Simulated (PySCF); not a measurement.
Order these species by their calculated properties.

All species are isolated and taken at one optimised geometry, non-relativistic unless stated; the electronic structure was computed with PySCF and density fitting.

The conformers computed, where there is a choice (atom-mapped SMILES and torsion angles):
- `[CH3:1][S:2][SiH2:3][PH:4][SiH3:5]`: C1–S2–Si3–P4 -41°, S2–Si3–P4–Si5 -68°
- `[Cl:1][Si@:2]1([CH:3]2[CH2:4][CH2:5]2)[SiH2:6][CH2:7][S:8]1`: Cl1–Si2–C3–C4 179°
- `[SiH3:1][NH:2][SiH2:3][CH:4]1[CH2:5][CH2:6][CH2:7]1`: Si1–N2–Si3–C4 -37°, N2–Si3–C4–C5 77°
- `[CH3:1][CH2:2][C@@H:3]([SiH3:4])[C:5]#[C:6][SiH2:7][F:8]`: C1–C2–C3–Si4 176°
- `[CH3:1][NH:2][SiH:3]([SiH2:4][CH3:5])[SiH2:6][CH3:7]`: C1–N2–Si3–Si4 -67°, N2–Si3–Si4–C5 -167°, N2–Si3–Si6–C7 177°
- `[O:1]=[CH:2][C@@H:3]1[SiH2:4][CH2:5][C@@H:6]1[O:7][CH:8]1[CH2:9][CH2:10]1`: O1–C2–C3–Si4 -97°, C5–C6–O7–C8 79°, C6–O7–C8–C9 150°
- `[Cl:1][CH:2]([Cl:3])[CH:4]1[CH2:5][CH2:6]1`: Cl1–C2–C4–C5 -85°
- `[CH3:1][O:2][C@:3]1([C:4](=[O:5])[Cl:6])[CH2:7][C@H:8]([F:9])[CH2:10]1`: C1–O2–C3–C4 67°, O2–C3–C4–O5 -146°
- `[CH3:1][CH2:2][CH2:3][C@@H:4]([SiH3:5])[C:6](=[C:7]=[O:8])[CH:9]=[O:10]`: C1–C2–C3–C4 180°, C2–C3–C4–Si5 173°, C3–C4–C6–C7 -27°, C4–C6–C9–O10 0°

The conformers of `CCC[C@H]1CC(=O)[SiH2]C1=O`, `FC(F)C[S+]1CCCC1` and `NCC(CN)N[SiH2]S` aren't listed.

**Question.** Rank by smallest rotational constant, highest first (GFN2-xTB).
A. `CC[C@@H]([SiH3])C#C[SiH2]F`
B. `Cl[Si@]1(C2CC2)[SiH2]CS1`
C. `CS[SiH2]P[SiH3]`
D. `O=C[C@@H]1[SiH2]C[C@@H]1OC1CC1`
E. `[SiH3]N[SiH2]C1CCC1`
F. `CN[SiH]([SiH2]C)[SiH2]C`

**Answer.** C (1.005 GHz), E (0.841 GHz), B (0.712 GHz), F (0.657 GHz), D (0.547 GHz), A (0.494 GHz).

**Question.** By how much do the two ends of that ranking differ?

**Answer.** By 0.511 GHz, between `CS[SiH2]P[SiH3]` and `CC[C@@H]([SiH3])C#C[SiH2]F`.

**Question.** Rank by HOMO–LUMO gap, lowest first (PBE0/pcSseg-1 at GFN2-xTB geometries).
A. `CCC[C@H]1CC(=O)[SiH2]C1=O`
B. `CN[SiH]([SiH2]C)[SiH2]C`
C. `[SiH3]N[SiH2]C1CCC1`
D. `CO[C@]1(C(=O)Cl)C[C@H](F)C1`
E. `CC[C@@H]([SiH3])C#C[SiH2]F`
F. `FC(F)C[S+]1CCCC1`
G. `C1(C(Cl)Cl)CC1`

**Answer.** A (4.61 eV), B (5.65 eV), D (6.58 eV), E (7.15 eV), C (7.58 eV), G (8.52 eV), F (8.98 eV).

**Question.** Give the two extremes of that set in kcal/mol.

**Answer.** `CCC[C@H]1CC(=O)[SiH2]C1=O`: 106 kcal/mol; `FC(F)C[S+]1CCCC1`: 207 kcal/mol.

**Question.** Rank by HOMO energy, lowest first (PBE0/pcSseg-1 at GFN2-xTB geometries).
A. `FC(F)C[S+]1CCCC1`
B. `[SiH3]N[SiH2]C1CCC1`
C. `[Si@@]1(C2CC2)(Cl)SC[SiH2]1`
D. `CO[C@]1(C(=O)Cl)C[C@H](F)C1`
E. `CN[SiH]([SiH2]C)[SiH2]C`
F. `NCC(CN)N[SiH2]S`

**Answer.** A (-14.01 eV), D (-7.98 eV), B (-7.18 eV), C (-7.05 eV), F (-6.57 eV), E (-6.28 eV).

**Question.** Give the two extremes of that set in hartree.

**Answer.** `FC(F)C[S+]1CCCC1`: -0.515 Eh; `CN[SiH]([SiH2]C)[SiH2]C`: -0.231 Eh.

**Question.** Rank by dipole moment, highest first (PBE0/pcSseg-1 at GFN2-xTB geometries).
A. `[SiH3]N[SiH2]C1CCC1`
B. `CC[C@@H]([SiH3])C#C[SiH2]F`
C. `C([C@@H]1[SiH2]C[C@@H]1OC1CC1)=O`
D. `[SiH2](P[SiH3])SC`
E. `CN[SiH]([SiH2]C)[SiH2]C`
F. `CCC[C@@H]([SiH3])C(=C=O)C=O`

**Answer.** C (4.55 D), B (2.85 D), F (2.05 D), D (1.13 D), E (0.53 D), A (0.13 D).

**Question.** By how much do the two ends of that ranking differ?

**Answer.** By 4.42 D, between `O=C[C@@H]1[SiH2]C[C@@H]1OC1CC1` and `[SiH3]N[SiH2]C1CCC1`.

Cost: 12 timed runs behind this (PBE0/pcSseg-1 NMR shielding; inputs of 12 to 22 atoms) took 15 s to 4.2 min of wall time each (median 74 s), on one thread of various Arm Neoverse and Intel Xeon processors (where recorded). Some hosts were shared, so the times are rough.
